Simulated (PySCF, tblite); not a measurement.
Isomers of C6H11FSSi. Method: GFN2-xTB as coded in tblite; computed harmonic values from a numerical Hessian at the method's own geometry, unscaled. This tight-binding method is rough: wavenumbers can miss measured ones by several per cent, in bad cases by 10 to 20. Modes of hydrogen on silicon and sulfur can be 10 to 20 % off. One conformer each.

Electronic energies: PBE0/pcSseg-1 single points on the GFN2-xTB geometries (PySCF, gas phase).

```tsv
SMILES	electronic energy, lowest = 0 (kcal/mol)
C#C[Si@H](F)C(C)(C)CS	1.4
C[C@@H]1[C@H](F)[C@]12C[SiH2]CS2	17.1
C=CC/C=C(/[SiH2]F)SC	0.0
C[C@@H]1[C@@H](F)[C@]12CC[SiH2]S2	2.9
FC[C@@H]1C[C@@]12C[C@@H]2S[SiH3]	38.0
F[C@@H]1[C@@H]([SiH3])[C@]12CCCS2	24.3
```

Q: How do GFN2-xTB zero-point energies change the relative energies?

A: 
```csv
SMILES,ZPE (kcal/mol),of it from modes above 1550 cm⁻¹,electronic (kcal/mol),"with ZPE, lowest = 0 (kcal/mol)",lowest mode (cm⁻¹),rings
C=CC/C=C(/[SiH2]F)SC,93.2,50.5,0.0,0.0,18,0
C#C[Si@H](F)C(C)(C)CS,93.5,49.2,1.4,1.7,33,0
C[C@@H]1[C@@H](F)[C@]12CC[SiH2]S2,96.4,45.4,2.9,6.1,47,2
C[C@@H]1[C@H](F)[C@]12C[SiH2]CS2,95.3,45.4,17.1,19.2,47,2
F[C@@H]1[C@@H]([SiH3])[C@]12CCCS2,94.4,44.1,24.3,25.5,44,2
FC[C@@H]1C[C@@]12C[C@@H]2S[SiH3],93.7,47.0,38.0,38.5,40,2
```

The zero-point energies span 3.2 kcal/mol, from `C=CC/C=C(/[SiH2]F)SC` to `C[C@@H]1[C@@H](F)[C@]12CC[SiH2]S2`. The order is unchanged.

Q: And how do the electronic energies of GFN2-xTB itself compare?

A: `C=CC/C=C(/[SiH2]F)SC` 7.2; `C#C[Si@H](F)C(C)(C)CS` 17.5; `C[C@@H]1[C@@H](F)[C@]12CC[SiH2]S2` 0.0; `C[C@@H]1[C@H](F)[C@]12C[SiH2]CS2` 23.2; `F[C@@H]1[C@@H]([SiH3])[C@]12CCCS2` 13.6; `FC[C@@H]1C[C@@]12C[C@@H]2S[SiH3]` 20.3 kcal/mol, lowest = 0. Against the energies above, taken from the same isomer `C=CC/C=C(/[SiH2]F)SC`, the largest difference is 24.9 kcal/mol.

Q: What do entropy and thermal enthalpy add at 298.15 K and 1 bar (rigid rotor, harmonic oscillator, one conformer each)?

A: 
```tsv
SMILES	point group	symmetry number	S (cal/(mol K))	H − H(0) (kcal/mol)	ZPE + H − H(0) − TS (kcal/mol)
C#C[Si@H](F)C(C)(C)CS	C1	1	112.3	8.71	68.7
C[C@@H]1[C@@H](F)[C@]12CC[SiH2]S2	C1	1	100.2	7.19	73.8
C[C@@H]1[C@H](F)[C@]12C[SiH2]CS2	C1	1	101.4	7.31	72.4
F[C@@H]1[C@@H]([SiH3])[C@]12CCCS2	C1	1	101.8	7.23	71.2
FC[C@@H]1C[C@@]12C[C@@H]2S[SiH3]	C1	1	106.8	7.68	69.6
```

Not tabulated: `C=CC/C=C(/[SiH2]F)SC` (lowest mode only 18 cm⁻¹).

Wall time of the runs with 20 atoms in the input: PBE0/pcSseg-1 NMR shielding in PySCF (6 runs), 45 s to 1.8 min each. They ran on one thread of various Arm Neoverse processors. The times give a sense of scale. The hosts were shared with other jobs, which can slow a run.
